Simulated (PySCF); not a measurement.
Isomers of C3H6F3NSi.

All values: wB97X-D/def2-SVPD (PySCF) at PBE0-D3(BJ)/def2-SVP geometries, gas phase, one conformer each. Core orbitals are frozen in the response; Δα² is half the sum of the squared differences of the principal polarisabilities.

Problem. Rank by dipole moment, highest first.
A. `[F:1][C:2]([F:3])=[C:4]([F:5])[CH2:6][NH:7][SiH3:8]` with C2–C4–C6–N7 -114°, C4–C6–N7–Si8 -79°
B. `[NH2:1][SiH2:2][CH2:3][C:4]([F:5])=[C:6]([F:7])[F:8]` with H–N1–Si2–C3 -62° and 158°, N1–Si2–C3–C4 52°, Si2–C3–C4–F5 58°
C. `[CH2:1]=[N:2][Si@@H:3]([CH3:4])[C:5]([F:6])([F:7])[F:8]` with C1–N2–Si3–C4 125°

Solution. C (3.44 D), B (1.68 D), A (1.47 D).

Problem. Rank by HOMO–LUMO gap, lowest first.
A. `[F:1][C:2]([F:3])=[C:4]([F:5])[CH2:6][NH:7][SiH3:8]` with C2–C4–C6–N7 -114°, C4–C6–N7–Si8 -79°
B. `[NH2:1][SiH2:2][CH2:3][C:4]([F:5])=[C:6]([F:7])[F:8]` with H–N1–Si2–C3 -62° and 158°, N1–Si2–C3–C4 52°, Si2–C3–C4–F5 58°
C. `[CH2:1]=[C:2]([SiH2:3][NH2:4])[C:5]([F:6])([F:7])[F:8]` with C1–C2–Si3–N4 21°, C2–Si3–N4–H 71° and -147°
D. `[F:1][C:2]([F:3])([F:4])[CH2:5]/[CH:6]=[N:7]/[SiH3:8]` with C2–C5–C6–N7 132°
E. `[CH2:1]=[N:2][Si@@H:3]([CH3:4])[C:5]([F:6])([F:7])[F:8]` with C1–N2–Si3–C4 125°

Solution. E (9.94 eV), D (10.11 eV), C (10.46 eV), B (10.60 eV), A (10.76 eV).

All values together:

| SMILES | μ (D) | HOMO (eV) | LUMO (eV) | α (Å³) | Δα (Å³) | ΔSCF removal energy (eV) |
| --- | --- | --- | --- | --- | --- | --- |
| FC(F)(F)C/C=N\[SiH3] | 1.69 | -9.26 | 0.57 | 11.06 | 4.52 | 9.44 |
| N[SiH2]CC(F)=C(F)F | 1.68 | -8.88 | 1.73 | 10.97 | 3.62 | 9.19 |
| FC(F)=C(F)CN[SiH3] | 1.47 | -9.04 | 1.73 | 11.11 | 4.46 | 9.23 |
| C=C([SiH2]N)C(F)(F)F | 3.40 | -9.73 | 0.73 | 10.75 | 2.89 | 10.09 |
| C=N[Si@@H](C)C(F)(F)F | 3.44 | -9.42 | 0.53 | 10.77 | 3.09 | 9.71 |
| FC(F)(F)C/C=N/[SiH3] | 1.60 | -9.49 | 0.61 | 11.17 | 4.83 | 9.66 |

Conformers: `[F:1][C:2]([F:3])([F:4])[CH2:5]/[CH:6]=[N:7]\[SiH3:8]` with C2–C5–C6–N7 135°; `[NH2:1][SiH2:2][CH2:3][C:4]([F:5])=[C:6]([F:7])[F:8]` with H–N1–Si2–C3 -62° and 158°, N1–Si2–C3–C4 52°, Si2–C3–C4–F5 58°; `[F:1][C:2]([F:3])=[C:4]([F:5])[CH2:6][NH:7][SiH3:8]` with C2–C4–C6–N7 -114°, C4–C6–N7–Si8 -79°; `[CH2:1]=[C:2]([SiH2:3][NH2:4])[C:5]([F:6])([F:7])[F:8]` with C1–C2–Si3–N4 21°, C2–Si3–N4–H 71° and -147°; `[CH2:1]=[N:2][Si@@H:3]([CH3:4])[C:5]([F:6])([F:7])[F:8]` with C1–N2–Si3–C4 125°; `[F:1][C:2]([F:3])([F:4])[CH2:5]/[CH:6]=[N:7]/[SiH3:8]` with C2–C5–C6–N7 132°.

Problem. By how much does the ΔSCF value exceed −ε(HOMO) over the species that have both?

Solution. By 0.17 to 0.35 eV, 0.25 eV on average, over 6 species.

Timing: 6 timed runs behind this (TDDFT wB97X-D/def2-SVPD; inputs of 14 atoms) took 1.7 to 7 min of wall time each (median 4.3 min), on one thread of various Arm Neoverse and Intel Xeon processors. The hosts were shared with other jobs.
